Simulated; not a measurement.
Reactions of CH₈FNSi₂, SMILES `CN([SiH3])[SiH2]F`.

Program: an electronic-structure code. Geometries: PBE0-D4/def2-TZVP. ΔE: electronic, gas phase. CBS: MP2 limit from def2 TZ/QZ plus the TZ coupled-cluster correction, frozen cores. This one scheme is used for every species. Functionals use def2-TZVPP. For Br outer-core shells are correlated without core-valence functions, which leaves a few kJ/mol of doubt a bond. Scalar relativity is left out up to krypton. One conformer a species, not always the lowest.

```tsv
reaction	CCSD(T)/CBS(def2) (kJ/mol)
`CN([SiH3])[SiH2]F` + `OC1=CC1` → `[SiH3]OC1=CC1` + `CN[SiH2]F`	-32
`CN([SiH3])[SiH2]F` + `NC(=O)S` → `O=C(S)N[SiH3]` + `CN[SiH2]F`	-4
`CN([SiH3])[SiH2]F` + H₂ → `F[SiH3]` + `CN[SiH3]`	64
`CN([SiH3])[SiH2]F` + `CN[SiH2]O` → `CN([SiH2]O)[SiH2]F` + `CN[SiH3]`	1
`CN([SiH3])[SiH2]F` + `O[CH2][ZnH]` → `[SiH3]O[CH2][ZnH]` + `CN[SiH2]F`	?
`CN([SiH3])[SiH2]F` + `C[SiH2]N` → `C[SiH2]N[SiH2]F` + `CN[SiH3]`	-3
`CN([SiH3])[SiH2]F` + `OC[SiH2]Br` → `CN([SiH2]O)[SiH2]F` + `C[SiH2]Br`	?
`CN([SiH3])[SiH2]F` + `C=C[SiH3]` → `C=C([SiH3])[SiH3]` + `CN[SiH2]F`	?
`CN([SiH3])[SiH2]F` + `C=C=C(O)Cl` → `C=C=C(Cl)O[SiH3]` + `CN[SiH2]F`	-34
`CN([SiH3])[SiH2]F` + `N=C(N)S` → `N=C(S)N[SiH2]F` + `CN[SiH3]`	11
```

Question: Fill in the missing values. (An estimate is asked.)

Answer: the program gave: `CN([SiH3])[SiH2]F` + `O[CH2][ZnH]` → `[SiH3]O[CH2][ZnH]` + `CN[SiH2]F`: -45.2 kJ/mol; `CN([SiH3])[SiH2]F` + `OC[SiH2]Br` → `CN([SiH2]O)[SiH2]F` + `C[SiH2]Br`: -226.1 kJ/mol; `CN([SiH3])[SiH2]F` + `C=C[SiH3]` → `C=C([SiH3])[SiH3]` + `CN[SiH2]F`: +46.6 kJ/mol.

Largest T1 diagnostic: 0.015, for `NC(=O)S`.

Wall-clock times of runs on species here (2 to 14 atoms): PBE0-D4/def2-TZVPP single point (23 runs), 0.05 to 7 s each on 2 to 4 threads, plus one NVIDIA H100 GPU for one of the runs; PBE0-D4/def2-TZVP vibrational analysis (17 runs), 0.15 s to 3.2 min each on 2 to 4 threads, plus one NVIDIA H100 GPU for one of the runs. They ran on various AMD EPYC, Arm Neoverse and Intel Xeon processors (where recorded). Some hosts and some GPUs were shared, so the times are rough. The program was a development build.
